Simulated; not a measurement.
Single points on GaH2(OEt) (C2H7GaO).

```yaml
crystal:
  periodic: [false, false, false]
  atoms:
    - {symbol: Ga, position_ang: [1.100550, 1.767833, -0.852906]}
    - {symbol: H, position_ang: [2.441737, 1.959281, -1.606965]}
    - {symbol: H, position_ang: [-0.149083, 2.695907, -0.733191]}
    - {symbol: O, position_ang: [1.006459, 0.217616, 0.027159]}
    - {symbol: C, position_ang: [-0.113585, -0.225522, 0.762479]}
    - {symbol: C, position_ang: [-0.790231, -1.391880, 0.064729]}
    - {symbol: H, position_ang: [0.234043, -0.543070, 1.764714]}
    - {symbol: H, position_ang: [-0.848435, 0.591735, 0.925370]}
    - {symbol: H, position_ang: [-1.623349, -1.785216, 0.669356]}
    - {symbol: H, position_ang: [-1.190724, -1.082008, -0.914536]}
    - {symbol: H, position_ang: [-0.067391, -2.204676, -0.106218]}
basis:
  gaussian: {orbitals: def2-SVP, initial_orbitals: start.molden}
hamiltonian: {xc: pbe, dispersion: d4}
scf: {omitted_lower_state_checks: [starts]}
output: {orbitals: {seedname: orbitals}}
```

The file start.molden holds the orbitals of an earlier run on this structure, at another level or in another basis.

```sh
$ dft run in.yaml --threads 4 --pin off --events-out ev --progress --plain --max-ram 3916MiB
```

Shortened log:

```
Functional definition: PBE
1220 factors; their error is unknown
mean field evaluation 1: about -56589.9652 eV, gradient 8.9e0 eV
mean field evaluation 2: about -56590.1766 eV, gradient 2.1e-1 eV
mean field evaluation 4: about -56590.1273 eV, gradient 2.9e-4 eV
mean field -56590.12732204 eV, -2079.6488209191 hartree, gradient 1.8e-5 eV, S^2 0.000000; 0 other end points of the search recorded, 0 dependent functions left out
reference -56590.12736240 eV, -2079.6488224022 hartree; 29, 29 occupied and 80, 80 virtual orbitals, 1220 factors
Total energy: -56590.31999662 eV, -2079.6559015790 hartree
Checks for a lower state left out: starts
```

Run time 3.3 s (4 threads of Intel Xeon on a shared host).

First input, but with `gaussian: {orbitals: def2-TZVP, initial_orbitals: start.molden}`, `correlation: {method: ccsd_t}` and without the key `hamiltonian` (abridged; 91 s):

```
Functional definition: HF
mean field -56544.93173670 eV, -2077.9879137923 hartree, gradient 2.6e-6 eV, S^2 0.000000
12 core orbitals not correlated: weight in the atoms' cores, before any rotation towards them, 1.000 or more for the frozen orbitals, at most 0.000 for the correlated occupied ones
second order -21.89333273 eV of doubles, -0.00000000 eV of singles
cycle   1  -21.92736923 eV  change   -3.4e-2 eV  update   1.2e-1
cycle   2  -22.61833425 eV  change   -6.9e-1 eV  update   3.8e-2
cycle   3  -22.77267639 eV  change   -1.5e-1 eV  update   2.2e-2
cycle   4  -22.76052719 eV  change    1.2e-2 eV  update   6.5e-3
cycle   5  -22.75848700 eV  change    2.0e-3 eV  update   3.9e-3
cycle   6  -22.75990394 eV  change   -1.4e-3 eV  update   1.4e-3
cycle   7  -22.75946932 eV  change    4.3e-4 eV  update   5.7e-4
cycle   8  -22.75947803 eV  change   -8.7e-6 eV  update   1.4e-4
cycle   9  -22.75953185 eV  change   -5.4e-5 eV  update   5.4e-5
cycle  10  -22.75952229 eV  change    9.6e-6 eV  update   1.8e-5
perturbative correction -0.86701018 eV, -0.0318620364 hartree
Total energy: -56568.55826917 eV, -2078.8561728461 hartree
Checks for a lower state left out: starts
```

The first input with `gaussian: {orbitals: def2-TZVP, initial_orbitals: start.molden}`, `hamiltonian: {xc: {name: BHLYP}, dispersion: d4}` (abridged; 9.1 s):

```
Functional definition: BHLYP
mean field -56611.92079217 eV, -2080.4497161740 hartree, gradient 1.9e-5 eV, S^2 0.000000
Total energy: -56612.15223049 eV, -2080.4582213756 hartree
Checks for a lower state left out: starts
```

The first input with `gaussian: {orbitals: def2-TZVP, initial_orbitals: start.molden}`, `hamiltonian: {xc: r2scan, dispersion: d4}` (abridged; 8 s):

```
Functional definition: r2SCAN
mean field -56612.37938158 eV, -2080.4665690241 hartree, gradient 2.2e-5 eV, S^2 0.000000
Total energy: -56612.42724178 eV, -2080.4683278541 hartree
Checks for a lower state left out: starts
```

As the first input, with `gaussian: {orbitals: def2-TZVP, initial_orbitals: start.molden}`, `hamiltonian: {xc: {name: CAM-B3LYP}, dispersion: d4}` (abridged; 10 s):

```
Functional definition: CAM-B3LYP
mean field -56616.42633472 eV, -2080.6152918088 hartree, gradient 1.3e-5 eV, S^2 0.000000
Total energy: -56616.59065707 eV, -2080.6213305439 hartree
Checks for a lower state left out: starts
```

First input, but with `gaussian: {orbitals: STO-3G}`, `hamiltonian: {xc: hf}` (abridged; 1.1 s):

```
Functional definition: HF
mean field -55881.67211838 eV, -2053.6135723927 hartree, gradient 8.5e-5 eV, S^2 0.000000
Total energy: -55881.67211838 eV, -2053.6135723927 hartree
Checks for a lower state left out: starts
```

As the first input, with `gaussian: {orbitals: def2-TZVPD, initial_orbitals: start.molden}`, `hamiltonian: {xc: r2scan, dispersion: d4}` (abridged; 12 s):

```
Functional definition: r2SCAN
mean field -56612.42032190 eV, -2080.4680735530 hartree, gradient 1.4e-5 eV, S^2 0.000000
Total energy: -56612.46818535 eV, -2080.4698325024 hartree
Checks for a lower state left out: starts
```

Geometry: r2SCAN-D4/def2-SVP.

Correlated methods freeze 12 core orbitals; core or outer-core shells of Ga are correlated, in sets that lack core-valence functions.
